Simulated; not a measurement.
Q: The thorium ion Th21+, 69 electrons, occupied as [Xe] 4f14 5d1. Method: scalar-relativistic Kohn-Sham, BLYP, spin-polarised, spherical densities, finite nucleus; open shells are filled with parallel spins first (spin-orbit coupling, left out, can overturn this in heavy ions); Fermi nuclear charge, rms radius 5.7848 fm; computed with a radial shooting solver on a logarithmic mesh with Libxc functionals. Some entries of the table are withheld. Estimate them.

| orbital | occ. | eigenvalue (Ry) | <1/r> (bohr^-1) | <r> (bohr) |
|---|---|---|---|---|
| 1s up | 1 | -8113.815 | 117.9 | 0.01410 |
| 1s down | 1 | -8113.815 | 117.9 | 0.01410 |
| 2s up | 1 | -1533.088 | 27.79 | 0.05923 |
| 2s down | 1 | -1533.069 | 27.79 | 0.05923 |
| 2p up | 3 | -1289.637 | 23.49 | 0.05485 |
| 2p down | 3 | -1289.620 | 23.49 | 0.05485 |
| 3s up | 1 | -409.5798 | 10.27 | 0.1527 |
| 3s down | 1 | -409.5717 | 10.27 | 0.1527 |
| 3p up | 3 | -341.5412 | 9.052 | 0.1564 |
| 3p down | 3 | -341.5322 | 9.052 | 0.1564 |
| 3d up | 5 | -280.3912 | 8.422 | 0.1420 |
| 3d down | 5 | -280.3767 | 8.422 | 0.1420 |
| 4s up | 1 | -127.6539 | 4.486 | 0.3307 |
| 4s down | 1 | -127.6357 | 4.486 | 0.3308 |
| 4p up | 3 | -105.2959 | 3.974 | 0.3547 |
| 4p down | 3 | -105.2783 | 3.974 | 0.3547 |
| 4d up | 5 | -82.08623 | 3.598 | 0.3675 |
| 4d down | 5 | -82.06504 | 3.599 | 0.3675 |
| 4f up | 7 | -57.26452 | (1) | 0.3633 |
| 4f down | 7 | -57.24098 | (2) | 0.3631 |
| 5s up | 1 | -51.89508 | 2.104 | (3) |
| 5s down | 1 | -51.78668 | 2.107 | (4) |
| 5p up | 3 | -44.41870 | 1.873 | (5) |
| 5p down | 3 | -44.29308 | 1.876 | (6) |
| 5d up | 1 | -36.06944 | 1.655 | 0.8054 |
| 5d down | 0 | -35.93484 | 1.657 | 0.8052 |

A: 
(1) 4f up <1/r> (bohr^-1): 3.266
(2) 4f down <1/r> (bohr^-1): 3.267
(3) 5s up <r> (bohr): 0.6666
(4) 5s down <r> (bohr): 0.6659
(5) 5p up <r> (bohr): 0.7298
(6) 5p down <r> (bohr): 0.7292

Time and hardware: the calculation behind this took 0.29 s (wall time) on one thread (processor not recorded).
